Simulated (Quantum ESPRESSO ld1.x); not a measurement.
Values are calculated unless marked as measured or tabulated.
All-electron atom: Gd50+ in [Ne] 3s2 3p2. Code: ld1.x of Quantum ESPRESSO 7.5. Model: scalar-relativistic Kohn-Sham, LDA (Slater exchange, Perdew-Wang correlation), spin-polarised, spherical densities, point nucleus; open shells are filled with parallel spins first.

Normalised radial functions P(r) = r R(r), r in bohr:

```
   r/bohr * 3p up, o 4s up, + 4s down (the largest magnitude, 2.36, reaches the edge; | marks zero, & curves that meet)
 0.001585                             *  &
 0.001999                             *  &
 0.002542                             *   &
 0.003206                             |*  &
 0.004075                             |*   &
 0.005139                             |*   &
 0.006481                             | *   &
 0.008239                             |  *  &
  0.01039                             |   * &
   0.0131                             |    *&
  0.01666                             |    & *
  0.02101                             |  &     *
  0.02649                             &           *
  0.03368                         &   |              *
  0.04247                      &      |                *
  0.05399                   &         |               *
  0.06809                   &         |            *
  0.08587                       &     |     *
   0.1092                        *    | &
   0.1377            *                |          &
   0.1736   *                         |             &
   0.2207  *                          |       &
   0.2783        *              o+    |
    0.351           &     *           |
   0.4462        &               *    |
   0.5628               &            *|
   0.7154                        &    *
   0.9022                            &*
    1.138                             &
```

3p up: eigenvalue -4418.5 eV, 1 radial node at r = 0.0980 bohr, <r> = 0.216 bohr, 90 % of the charge inside 0.320 bohr. 4s up (empty): eigenvalue -2488.3 eV, 3 radial nodes at r = 0.0264, 0.102, 0.256 bohr, <r> = 0.412 bohr, 90 % of the charge inside 0.580 bohr. 4s down (empty): eigenvalue -2480.5 eV, 3 radial nodes at r = 0.0264, 0.102, 0.256 bohr, <r> = 0.413 bohr, 90 % of the charge inside 0.582 bohr.

Cost: the run behind this took 1.4 s (wall time) on one thread (processor not recorded).
